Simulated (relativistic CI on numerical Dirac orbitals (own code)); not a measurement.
Radial Dirac CI calculation of Pu⁹²⁺.

Command:

```sh
python run_levels.py task.json out
```

Input:

```
atom Pu  Z=94  charge=92  electrons=2
nucleus A=244  rms_radius_fm=5.8948
hamiltonian dirac-coulomb  breit=on  qed=on  c_scale=1
orbitals kli  potential=per-configuration
slater_scale 1
correlation none
mixing on
grid step=0.0125 r_max=2
scf mixing=0.4 start=green max_iterations=150 tolerance=2e-08 node_fill=0.05
configurations
  1s2
  1s 2s
end
```

Output:

```
SCF 1: 1s2
 iter      energy (Ha)   residual   last orbital (Ha)
    1    -10137.461595   9.99e-01  -5104.34614
    2    -10137.583582   5.99e-01  -5075.42191
    3    -10137.651785   1.04e-03  -5032.21176
    4    -10137.651787   3.83e-04  -5032.25621
    5    -10137.651787   1.40e-07  -5032.28189
    6    -10137.651787   7.39e-08  -5032.28189
    7    -10137.651787   7.22e-12  -5032.28189
SCF 2: 1s 2s
 iter      energy (Ha)   residual   last orbital (Ha)
    1     -6404.918676   6.86e-01  -1322.08082
    2     -6404.985386   4.11e-01  -1313.01360
    3     -6405.020572   1.28e-03  -1299.48584
    4     -6405.020626   3.21e-04  -1299.48177
    5     -6405.020644   7.01e-07  -1299.48024
    6     -6405.020644   4.73e-08  -1299.48024
    7     -6405.020644   3.85e-11  -1299.48024
orbital energies (Ha): 1s -5032.2819
configuration averages (Ha): Dirac-Coulomb, Breit, QED
  1s2                         -10137.651787   13.035453   20.888544
  1s 2s                        -6405.020644    0.698328   12.532099
levels: no., configuration, term, J, E (cm-1), weight
   1 1s2                    1S   0                0.0  1.00
   2 1s 2s                  3S   1        814131631.6  1.00
   3 1s 2s                  1S   0        816340713.2  1.00
lowest total energy -10103.762793 Ha
end: converged
```
